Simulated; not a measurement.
Isolated molecules relaxed with PBE0-D4/def2-TZVP; ΔE leaves out vibrations. CBS: MP2 limit from def2 TZ/QZ plus the TZ coupled-cluster correction, frozen cores. This one scheme is used for every species. Functionals use def2-TZVPP. For Ga outer-core shells are correlated without core-valence functions, which leaves a few kJ/mol of doubt a bond. Scalar relativity is left out up to krypton. One conformer a species, not always the lowest. Close contacts that the SMILES don't draw, and that count in the energies: Ga···S 2.62 Å in `S[CH2][GaH2]`.

`S[CH2][GaH2]` + CH₃NH₂ → `C[NH][GaH2]` + CH₃SH  (ligand exchange at a Ga–C bond)

CCSD(T)/CBS gives -54.5 kJ/mol.

Another level gave -64.4 kJ/mol. Which?
A. CAM-B3LYP-D4/def2-TZVPP
B. revPBE-D4/def2-TZVPP
C. RPA@PBE/def2-TZVPP
D. HF/def2-TZVPP

A. CAM-B3LYP-D4 -64.4, revPBE-D4 -51.4, HF/def2-TZVPP -71.5, RPA@PBE/def2-TZVPP -56.5 kJ/mol.

Largest T1 diagnostic among the species: 0.015.

In def2-TZVPP, CCSD(T) changes the Hartree–Fock value by +14.8 kJ/mol (the triples alone add +2.6 kJ/mol) and MP2 changes it by +15.3 kJ/mol. At CCSD(T), def2-SVP lies −15.0 kJ/mol from the extrapolated value and def2-TZVPP −2.2 kJ/mol. Leaving LDA and LC-ωPBE aside and taking each functional with its dispersion term where it has one, the values, not all of them listed here, spread over 14.1 kJ/mol, from CAM-B3LYP-D4 to PBE-D4.

CCSD(T)/CBS has its own doubt, a few kJ/mol and more with outer-core shells, so smaller differences from it don't rank the levels.

Wall-clock times of runs on species here (6 to 9 atoms): revPBE-D4/def2-TZVPP single point (4 runs), 0.3 to 2.2 s each; CCSD(T)/def2-SVP single point (4 runs), 0.2 to 3.2 s each; B3LYP-D4/def2-TZVPP single point (4 runs), 0.5 to 4.8 s each; PBE0-D4/def2-TZVP vibrational analysis (4 runs), 7.5 to 93 s each. They ran on 2 to 4 threads of various Arm Neoverse and Intel Xeon processors (where recorded). Some hosts were shared, and the program was a development build.
